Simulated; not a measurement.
input.yaml

```yaml
crystal:
  periodic: [false, false, false]
  atoms:
    - { symbol: C, position_ang: [-0.685876, 1.808677, 0.26438] }
    - { symbol: "N", position_ang: [-0.524094, 0.570056, 0.521448] }
    - { symbol: C, position_ang: [0.268288, -0.201652, -0.30051] }
    - { symbol: Si, position_ang: [0.497825, -1.886079, 0.032169] }
    - { symbol: H, position_ang: [-1.317446, 2.418822, 0.922578] }
    - { symbol: H, position_ang: [-0.214359, 2.310937, -0.60341] }
    - { symbol: H, position_ang: [0.75613, 0.267366, -1.176271] }
    - { symbol: H, position_ang: [1.348837, -2.722321, -0.850583] }
    - { symbol: H, position_ang: [-0.129297, -2.565796, 1.190207] }
basis:
  gaussian: { orbitals: def2-SVP }
hamiltonian:
  xc: pbe0
  dispersion: d4
neb:
  order_check: false
  images: 5
  f_tol: 0.05
  max_iterations: 60
  initial_path: idpp
  final_atoms:
    - { symbol: C, position_ang: [-0.81639896, 1.48293848, 0.36330811] }
    - { symbol: "N", position_ang: [0.40654865, 1.18212365, 0.20905506] }
    - { symbol: C, position_ang: [0.84362212, 0.05154853, -0.41392338] }
    - { symbol: Si, position_ang: [0.23227301, -1.57010167, -0.17017745] }
    - { symbol: H, position_ang: [-1.09183441, 2.34993733, 0.97688445] }
    - { symbol: H, position_ang: [-1.62753013, 0.89546685, -0.11233512] }
    - { symbol: H, position_ang: [1.66791553, 0.19944202, -1.12507658] }
    - { symbol: H, position_ang: [0.99220015, -2.70983167, -0.74408589] }
    - { symbol: H, position_ang: [-0.60678795, -1.88151352, 1.0163588] }
```

Run as:

```bash
$ dft run input.yaml --threads 1 --pin off --max-ram 2048MiB --backend cpu --events-out ev --progress --plain --runs-dir out
```

Hardware: 1 thread of AMD EPYC 9R45 (Zen 5) (shared host).

Roughly how long does this run take, and how much memory?

56 s, with a peak of 0.18 GiB, for 8 band iterations.
